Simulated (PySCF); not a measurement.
PySCF input file for C2H6BFN2, SMILES C/N=C/B(N)F, r2SCAN/def2-TZVP. The structure is a stationary point at B3LYP-D3(BJ)/def2-SVP. The structure was generated by enumeration; whether it is a known compound was not checked. The values are those of a single conformer.

```python
import numpy as np
from pyscf import gto, scf, dft, lo
from pyscf.data import radii
from pyscf.prop.polarizability import rks as pol

mol = gto.M(
    atom='''
    C     0.06622446    2.69343125   -0.00000000
    N    -0.34978953    1.31306810    0.00000000
    C     0.53148808    0.38975072   -0.00000000
    B     0.07210075   -1.12332448   -0.00000000
    N    -1.28296692   -1.43591864    0.00000000
    F     1.00365963   -2.09407898   -0.00000000
    H     1.16696338    2.83221122    0.00000000
    H    -0.35798400    3.20315053   -0.88220277
    H    -0.35798400    3.20315053    0.88220276
    H     1.61637080    0.64427570    0.00000001
    H    -1.65615088   -2.37656754   -0.00000000
    H    -1.96163571   -0.68202529   -0.00000000
    ''',
    basis='def2-TZVP',
    charge=0,
    spin=0,
    symmetry=True,
    max_memory=1600,
    verbose=4,
)
mf = dft.RKS(mol, xc='r2scan').density_fit(auxbasis='def2-universal-jkfit')
mf.grids.level = 4
mf.conv_tol = 1e-10
mf.max_cycle = 100
mf.kernel()
mf.analyze()

# [left out here: the lines that compute and print the populations, bond orders and multipoles]
```

It prints:

```
[...]
MO #186 (A" #60), energy= 4.72768246661919 occ= 0
MO #187 (A" #61), energy= 4.83262208220076 occ= 0
MO #188 (A' #127), energy= 4.84087501186814 occ= 0
MO #189 (A" #62), energy= 4.98991488418181 occ= 0
MO #190 (A' #128), energy= 5.03313360509588 occ= 0
MO #191 (A" #63), energy= 5.04787383444398 occ= 0
MO #192 (A' #129), energy= 5.10629184419469 occ= 0
MO #193 (A' #130), energy= 5.1859842781412 occ= 0
MO #194 (A' #131), energy= 5.23039326319789 occ= 0
MO #195 (A" #64), energy= 5.24030967424358 occ= 0
MO #196 (A' #132), energy= 5.28063101283329 occ= 0
MO #197 (A' #133), energy= 5.34155370652827 occ= 0
MO #198 (A" #65), energy= 5.40843388869209 occ= 0
MO #199 (A' #134), energy= 5.41049731781572 occ= 0
MO #200 (A' #135), energy= 5.50107707795794 occ= 0
MO #201 (A' #136), energy= 5.65760884908207 occ= 0
MO #202 (A' #137), energy= 5.84299841023081 occ= 0
MO #203 (A' #138), energy= 5.87627786181163 occ= 0
MO #204 (A' #139), energy= 5.98174468708553 occ= 0
MO #205 (A" #66), energy= 6.99263491768426 occ= 0
MO #206 (A' #140), energy= 6.99380156940453 occ= 0
MO #207 (A" #67), energy= 7.12967800099905 occ= 0
MO #208 (A' #141), energy= 7.14946855441809 occ= 0
MO #209 (A" #68), energy= 7.23221367026234 occ= 0
MO #210 (A' #142), energy= 7.34986439689981 occ= 0
MO #211 (A' #143), energy= 7.56445003335271 occ= 0
MO #212 (A" #69), energy= 8.46024369071819 occ= 0
MO #213 (A' #144), energy= 8.54833653060182 occ= 0
MO #214 (A" #70), energy= 8.86774009693079 occ= 0
MO #215 (A' #145), energy= 9.01374684326813 occ= 0
MO #216 (A' #146), energy= 9.11916293441949 occ= 0
MO #217 (A' #147), energy= 15.7830057259209 occ= 0
MO #218 (A' #148), energy= 22.3471558513371 occ= 0
MO #219 (A' #149), energy= 22.7627301270477 occ= 0
MO #220 (A' #150), energy= 31.893340385061 occ= 0
MO #221 (A' #151), energy= 32.3910259163094 occ= 0
MO #222 (A' #152), energy= 57.2186118348791 occ= 0
 ** Mulliken pop on meta-lowdin orthogonal AOs  **
 ** Mulliken pop  **
pop of  0 C 1s            1.99991
pop of  0 C 2s            1.04085
pop of  0 C 3s            0.00366
pop of  0 C 4s            0.00179
pop of  0 C 5s            0.00013
pop of  0 C 2px           1.10706
pop of  0 C 2py           0.92699
pop of  0 C 2pz           1.13388
pop of  0 C 3px           0.00375
pop of  0 C 3py           0.00550
pop of  0 C 3pz           0.00227
pop of  0 C 4px           0.00026
pop of  0 C 4py           0.00069
pop of  0 C 4pz           0.00024
pop of  0 C 3dxy          0.00194
pop of  0 C 3dyz          0.00168
pop of  0 C 3dz^2         0.00104
pop of  0 C 3dxz          0.00066
pop of  0 C 3dx2-y2       0.00180
pop of  0 C 4dxy          0.00027
pop of  0 C 4dyz          0.00007
pop of  0 C 4dz^2         0.00016
pop of  0 C 4dxz          0.00007
pop of  0 C 4dx2-y2       0.00010
pop of  0 C 4f-3          0.00029
pop of  0 C 4f-2          0.00006
pop of  0 C 4f-1          0.00074
pop of  0 C 4f+0          0.00001
pop of  0 C 4f+1          0.00064
pop of  0 C 4f+2          0.00003
pop of  0 C 4f+3          0.00065
pop of  1 N 1s            1.99993
pop of  1 N 2s            1.40541
pop of  1 N 3s            0.01038
pop of  1 N 4s            0.00033
pop of  1 N 5s            0.00006
pop of  1 N 2px           1.58247
pop of  1 N 2py           1.11529
pop of  1 N 2pz           1.07256
pop of  1 N 3px           0.01015
pop of  1 N 3py           0.00385
pop of  1 N 3pz           0.00211
pop of  1 N 4px           0.00048
pop of  1 N 4py           0.00028
pop of  1 N 4pz           0.00016
pop of  1 N 3dxy          0.00318
pop of  1 N 3dyz          0.00039
pop of  1 N 3dz^2         0.00267
pop of  1 N 3dxz          0.00191
pop of  1 N 3dx2-y2       0.00125
pop of  1 N 4dxy          0.00016
pop of  1 N 4dyz          0.00007
pop of  1 N 4dz^2         0.00019
pop of  1 N 4dxz          0.00002
pop of  1 N 4dx2-y2       0.00012
pop of  1 N 4f-3          0.00041
pop of  1 N 4f-2          0.00002
pop of  1 N 4f-1          0.00021
pop of  1 N 4f+0          0.00010
pop of  1 N 4f+1          0.00019
pop of  1 N 4f+2          0.00003
pop of  1 N 4f+3          0.00050
pop of  2 C 1s            1.99991
pop of  2 C 2s            1.03420
pop of  2 C 3s            0.00461
pop of  2 C 4s            0.00163
pop of  2 C 5s            0.00020
pop of  2 C 2px           1.03836
pop of  2 C 2py           1.08940
pop of  2 C 2pz           0.89610
pop of  2 C 3px           0.00603
pop of  2 C 3py           0.00419
pop of  2 C 3pz           0.00204
pop of  2 C 4px           0.00081
pop of  2 C 4py           0.00102
pop of  2 C 4pz           0.00011
pop of  2 C 3dxy          0.00198
pop of  2 C 3dyz          0.00076
pop of  2 C 3dz^2         0.00188
pop of  2 C 3dxz          0.00085
pop of  2 C 3dx2-y2       0.00212
pop of  2 C 4dxy          0.00053
pop of  2 C 4dyz          0.00007
pop of  2 C 4dz^2         0.00011
pop of  2 C 4dxz          0.00009
pop of  2 C 4dx2-y2       0.00045
pop of  2 C 4f-3          0.00059
pop of  2 C 4f-2          0.00002
pop of  2 C 4f-1          0.00049
pop of  2 C 4f+0          0.00034
pop of  2 C 4f+1          0.00050
pop of  2 C 4f+2          0.00004
pop of  2 C 4f+3          0.00087
pop of  3 B 1s            1.99969
pop of  3 B 2s            0.69459
pop of  3 B 3s            0.00731
pop of  3 B 4s            0.00046
pop of  3 B 5s            0.00100
pop of  3 B 2px           0.64245
pop of  3 B 2py           0.67714
pop of  3 B 2pz           0.52031
pop of  3 B 3px           0.01423
pop of  3 B 3py           0.01558
pop of  3 B 3pz           0.00163
pop of  3 B 4px           0.00175
pop of  3 B 4py           0.00151
pop of  3 B 4pz           0.00018
pop of  3 B 3dxy          0.00114
pop of  3 B 3dyz          0.00172
pop of  3 B 3dz^2         0.00089
pop of  3 B 3dxz          0.00547
pop of  3 B 3dx2-y2       0.00352
pop of  3 B 4dxy          0.00132
pop of  3 B 4dyz          0.00017
pop of  3 B 4dz^2         0.00019
pop of  3 B 4dxz          0.00015
pop of  3 B 4dx2-y2       0.00086
pop of  3 B 4f-3          0.00045
pop of  3 B 4f-2          0.00010
pop of  3 B 4f-1          0.00044
pop of  3 B 4f+0          0.00054
pop of  3 B 4f+1          0.00057
pop of  3 B 4f+2          0.00002
pop of  3 B 4f+3          0.00071
pop of  4 N 1s            1.99992
pop of  4 N 2s            1.24785
pop of  4 N 3s            0.00199
pop of  4 N 4s            0.00129
pop of  4 N 5s            0.00004
pop of  4 N 2px           1.32398
pop of  4 N 2py           1.23913
pop of  4 N 2pz           1.63441
pop of  4 N 3px           0.00155
pop of  4 N 3py           0.00255
pop of  4 N 3pz           0.01296
pop of  4 N 4px           0.00062
pop of  4 N 4py           0.00170
pop of  4 N 4pz           0.00012
pop of  4 N 3dxy          0.00109
pop of  4 N 3dyz          0.00010
pop of  4 N 3dz^2         0.00278
pop of  4 N 3dxz          0.00002
pop of  4 N 3dx2-y2       0.00107
pop of  4 N 4dxy          0.00022
pop of  4 N 4dyz          0.00004
pop of  4 N 4dz^2         0.00022
pop of  4 N 4dxz          0.00005
pop of  4 N 4dx2-y2       0.00012
pop of  4 N 4f-3          0.00042
pop of  4 N 4f-2          0.00001
pop of  4 N 4f-1          0.00046
pop of  4 N 4f+0          0.00036
pop of  4 N 4f+1          0.00045
pop of  4 N 4f+2          0.00001
pop of  4 N 4f+3          0.00086
pop of  5 F 1s            1.99996
pop of  5 F 2s            1.77851
pop of  5 F 3s            0.00263
pop of  5 F 4s            0.00072
pop of  5 F 5s            0.00001
pop of  5 F 2px           1.83585
pop of  5 F 2py           1.82838
pop of  5 F 2pz           1.85977
pop of  5 F 3px           0.00216
pop of  5 F 3py           0.00201
pop of  5 F 3pz           0.00134
pop of  5 F 4px           0.00037
pop of  5 F 4py           0.00037
pop of  5 F 4pz           0.00030
pop of  5 F 3dxy          0.00345
pop of  5 F 3dyz          0.00075
pop of  5 F 3dz^2         0.00110
pop of  5 F 3dxz          0.00068
pop of  5 F 3dx2-y2       0.00109
pop of  5 F 4dxy          0.00056
pop of  5 F 4dyz          0.00008
pop of  5 F 4dz^2         0.00018
pop of  5 F 4dxz          0.00007
pop of  5 F 4dx2-y2       0.00009
pop of  5 F 4f-3          0.00010
pop of  5 F 4f-2          0.00004
pop of  5 F 4f-1          0.00004
pop of  5 F 4f+0          0.00002
pop of  5 F 4f+1          0.00004
pop of  5 F 4f+2          0.00000
pop of  5 F 4f+3          0.00011
pop of  6 H 1s            0.90402
pop of  6 H 2s            0.00461
pop of  6 H 3s            0.00227
pop of  6 H 2px           0.00077
pop of  6 H 2py           0.00018
pop of  6 H 2pz           0.00007
pop of  7 H 1s            0.86074
pop of  7 H 2s            0.00503
pop of  7 H 3s            0.00236
pop of  7 H 2px           0.00020
pop of  7 H 2py           0.00023
pop of  7 H 2pz           0.00051
pop of  8 H 1s            0.86074
pop of  8 H 2s            0.00503
pop of  8 H 3s            0.00236
pop of  8 H 2px           0.00020
pop of  8 H 2py           0.00023
pop of  8 H 2pz           0.00051
pop of  9 H 1s            0.91525
pop of  9 H 2s            0.00582
pop of  9 H 3s            0.00254
pop of  9 H 2px           0.00079
pop of  9 H 2py           0.00023
pop of  9 H 2pz           0.00013
pop of  10 H 1s           0.73880
pop of  10 H 2s           0.00637
pop of  10 H 3s           0.00410
pop of  10 H 2px          0.00015
pop of  10 H 2py          0.00052
pop of  10 H 2pz          0.00142
pop of  11 H 1s           0.72470
pop of  11 H 2s           0.00701
pop of  11 H 3s           0.00431
pop of  11 H 2px          0.00036
pop of  11 H 2py          0.00052
pop of  11 H 2pz          0.00132
 [note: PySCF takes these on meta-Lowdin orbitals]
 ** Mulliken atomic charges  **
charge of    0C =     -0.23721
charge of    1N =     -0.21487
charge of    2C =     -0.09027
charge of    3B =      0.40390
charge of    4N =     -0.47637
charge of    5F =     -0.32079
charge of    6H =      0.08808
charge of    7H =      0.13093
charge of    8H =      0.13093
charge of    9H =      0.07525
charge of   10H =      0.24865
charge of   11H =      0.26178
Dipole moment(X, Y, Z, Debye): -1.02172,  0.89354, -0.00000
Mulliken charges [-0.1918 -0.2314 -0.1238  0.457  -0.4879 -0.3003  0.0727  0.1206  0.1206
  0.0637  0.2434  0.2574] spin [0. 0. 0. 0. 0. 0. 0. 0. 0. 0. 0. 0.]
lowdin charges [-0.3297  0.1016 -0.1554 -0.8351  0.0737  0.297   0.1004  0.1215  0.1215
  0.1258  0.1839  0.1947] spin [0. 0. 0. 0. 0. 0. 0. 0. 0. 0. 0. 0.]
meta_lowdin charges [-0.2372 -0.2149 -0.0903  0.4039 -0.4764 -0.3208  0.0881  0.1309  0.1309
  0.0752  0.2486  0.2618] spin [0. 0. 0. 0. 0. 0. 0. 0. 0. 0. 0. 0.]
IAO charges [-0.309  -0.2435 -0.1368  0.5109 -0.5942 -0.3431  0.1134  0.1607  0.1607
  0.0998  0.2836  0.2973] spin [0. 0. 0. 0. 0. 0. 0. 0. 0. 0. 0. 0.]
bond order C1-N2: Mayer 0.961, Wiberg (Lowdin) 1.411
bond order C1-C3: Mayer 0.039, Wiberg (Lowdin) 0.295
bond order N2-C3: Mayer 1.773, Wiberg (Lowdin) 2.201
bond order N2-B4: Mayer 0.051, Wiberg (Lowdin) 0.292
bond order C3-B4: Mayer 0.965, Wiberg (Lowdin) 1.152
bond order C3-N5: Mayer -0.012, Wiberg (Lowdin) 0.133
bond order B4-N5: Mayer 1.389, Wiberg (Lowdin) 1.856
bond order B4-F6: Mayer 1.118, Wiberg (Lowdin) 2.003
bond order N5-F6: Mayer 0.010, Wiberg (Lowdin) 0.103
bond order C1-H7: Mayer 0.960, Wiberg (Lowdin) 0.914
bond order C1-H8: Mayer 0.959, Wiberg (Lowdin) 0.910
bond order C1-H9: Mayer 0.959, Wiberg (Lowdin) 0.910
bond order C3-H10: Mayer 0.929, Wiberg (Lowdin) 0.824
bond order B4-H10: Mayer 0.013, Wiberg (Lowdin) 0.102
bond order B4-H11: Mayer 0.023, Wiberg (Lowdin) 0.135
bond order N5-H11: Mayer 0.911, Wiberg (Lowdin) 0.896
bond order B4-H12: Mayer 0.025, Wiberg (Lowdin) 0.142
bond order N5-H12: Mayer 0.894, Wiberg (Lowdin) 0.874
dipole / D [-1.0217  0.8935 -0.    ] traceless quadrupole (Buckingham) / D A [[ 0.5835  8.07    0.    ]
 [ 8.07    2.6516 -0.    ]
 [ 0.     -0.     -3.2351]]
ESP charges [-0.3049 -0.3328  0.2581  0.3343 -0.7973 -0.25    0.1022  0.1466  0.1466
 -0.0015  0.3975  0.3012]
Isotropic polarizability 56.3114238263
Polarizability anisotropy 30.5717313051
```

Self-consistency was reached.
